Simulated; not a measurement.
Dispersion coefficients C6 (hartree bohr^6) between ground-configuration atoms and ions, from the Casimir-Polder integral (3/pi) of alpha_A(iw) alpha_B(iw). All-electron calculation, scalar-relativistic Kohn-Sham, LDA (Slater exchange, Perdew-Wang correlation), spin-unpolarised, spherical densities, finite nucleus; Fermi nuclear charge, rms radius of each element as measured or else 0.836 A^(1/3) + 0.57 fm. Program: a radial shooting solver on a logarithmic mesh with Libxc functionals. Response by self-consistent Sternheimer equations with the Hartree and adiabatic LDA kernel, the relativistic mass of each level held fixed and spin-orbit coupling left out. For heavy and open-shell atoms this level of theory can miss by tens of per cent.

C6      Tc+    Hs+   In3+    In+    B2+    Tb+
Tc+   256.3
Hs+   273.0  304.1
In3+  51.03  61.85  15.69
In+   198.2  216.4  42.50  155.4
B2+   44.91  46.77  8.122  34.31  8.001
Tb+   363.1  369.4  64.63  273.6  64.59  541.7

Static polarisabilities (bohr^3): Tc+ ([Kr] 4d5 5s1) 34.29, Hs+ ([Rn] 5f14 6d5 7s2) 28.16, In3+ ([Kr] 4d10) 3.540, In+ ([Kr] 4d10 5s2) 22.77, B2+ ([He] 2s1) 6.279, Tb+ ([Xe] 4f9 6s1) 65.33. The combination rule 2 Ca Cb / ((alpha_b/alpha_a) Ca + (alpha_a/alpha_b) Cb) gives 45.25 for B2+-Tc+, against 44.91 from the integral.

Timing: 6 timed runs behind this took 0.1 to 6.5 s of wall time each (median 0.92 s), on one thread (processor not recorded).
